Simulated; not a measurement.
All-electron atom: the iron ion Fe3+ in [Ar] 3d5 (the NIST ground configuration). Method: scalar-relativistic Kohn-Sham, SCAN, spin-polarised, spherical densities, finite nucleus; open shells are filled with parallel spins first; meta-GGA in the generalised Kohn-Sham scheme; Fermi nuclear charge, rms radius 3.7377 fm; computed with a radial shooting solver on a logarithmic mesh with Libxc functionals.

Local quantities along the radius. ELF = 1/(1 + alpha^2) is the electron localisation function; alpha = (tau - tau_W)/tau_unif compares the Pauli kinetic energy density with that of the uniform gas (summed over spins); r v_xc is r times the local exchange-correlation potential of spin up (hartree bohr, multiplicative part alone). tau is taken from the large components.

r (bohr)    ELF    alpha    r v_xc
0.003731  1.000  0.01719   -0.1271
0.004819  1.000  0.01831   -0.1522
0.006275  1.000  0.02009   -0.1844
0.008106  0.999  0.02274   -0.2225
0.01056   0.999  0.02699   -0.2697
0.01374   0.999  0.03386   -0.3250
0.01775   0.998  0.04515   -0.3857
0.02312   0.996  0.06638   -0.4539
0.02986   0.989   0.1073   -0.5237
0.03889   0.961   0.2004   -0.6042
0.05063   0.847   0.4243   -0.7394
0.06541   0.545   0.9142  -0.03703
0.08517   0.295    1.544   -0.6130
0.11      0.337    1.402   -0.7172
0.1433    0.614   0.7921    -1.133
0.1865    0.804   0.4934    -1.027
0.241     0.808   0.4881    -1.135
0.3138    0.501   0.9973    -1.186
0.4053    0.177    2.157   -0.8415
0.5278    0.412    1.195   -0.8795
0.6872    0.764   0.5560    -1.361
0.8877    0.798   0.5030    -1.399
1.156     0.668   0.7050    -1.001
1.493     0.373    1.297    -1.139
1.944     0.106    2.901   -0.5301
2.532     0.017    7.519   -0.3656
3.27      0.002    25.39   -0.1999
4.258     0.000    149.2  -0.07133

On this mesh the ELF has minima near r = 0.097, 0.41 bohr, which separate the shells, and maxima near 0.21 (0.83), 0.78 (0.80).

The run behind this took 0.16 s of wall time on one thread of AMD EPYC 7R43. The host was shared with other jobs.
